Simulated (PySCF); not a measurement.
**$^{31}$P chemical shifts**

No relativistic terms, equivalent nuclei averaged, in vacuum, one conformer. GFN2-xTB geometry; σ from GIAO-PBE0/pcSseg-1; PySCF.

Shieldings were converted by a linear fit to measured shifts: $^{31}$P: δ = 270.09 − 0.828σ (rms 18.1 ppm, 64 shifts vs H3PO4, solution or neat liquid). Occasional misses reach two or three times the rms, and more in compound classes unlike the fitted ones.

Task: Give the $^{31}$P shifts of `Cc1cpcc(C2CC2)c1`, `COC[P@H](=O)C1=CCCC1`, `C=Cc1c(C)ccpc1C`, `C[SiH](C)P1CCOCC1`, `CC[P@@]1(=O)CCC=C1OC`.

Result: 
```json
{"compound": "Cc1cpcc(C2CC2)c1", "environment": "phosphorus bonded to 2 C, in a 6-membered ring", "δ (ppm)": "199.8"}
{"compound": "COC[P@H](=O)C1=CCCC1", "environment": "phosphorus bonded to 2 C, O, H", "δ (ppm)": "0.1"}
{"compound": "C=Cc1c(C)ccpc1C", "environment": "phosphorus bonded to 2 C, in a 6-membered ring", "δ (ppm)": "182.4"}
{"compound": "C[SiH](C)P1CCOCC1", "environment": "phosphorus bonded to 2 C, Si, in a 6-membered ring", "δ (ppm)": "-109.3"}
{"compound": "CC[P@@]1(=O)CCC=C1OC", "environment": "phosphorus bonded to 3 C, O, in a 5-membered ring", "δ (ppm)": "32.4"}
```

Task: Match the shifts 222.7, 178.8, 108.2, -32.6, -77.7, -112.2 ppm to `Cc1pc(Cl)nn1CC(F)(F)F`, `CC(C)=Pc1ccccc1`, `c1ccc(C2CPC2)cc1`, `Cc1ccc(C2CC2)pc1`, `C=CP(C)c1ccccc1`, `COC1CCP([SiH3])CC1`.

Result: 222.7: CC(C)=Pc1ccccc1 (phosphorus bonded to 2 C); 178.8: Cc1ccc(C2CC2)pc1 (phosphorus bonded to 2 C, in a 6-membered ring); 108.2: Cc1pc(Cl)nn1CC(F)(F)F (phosphorus bonded to 2 C, in a 5-membered ring); -32.6: C=CP(C)c1ccccc1 (phosphorus bonded to 3 C); -77.7: c1ccc(C2CPC2)cc1 (phosphorus bonded to 2 C, H, in a 4-membered ring); -112.2: COC1CCP([SiH3])CC1 (phosphorus bonded to 2 C, Si, in a 6-membered ring).

Time and hardware: 11 timed runs behind this (PBE0/pcSseg-1 NMR shielding; inputs of 17 to 24 atoms) needed 43 s to 3.3 min of wall time each (median 64 s), on one thread of Arm Neoverse V1 or Arm Neoverse V2 (where recorded). Some hosts were shared, so the times are rough.
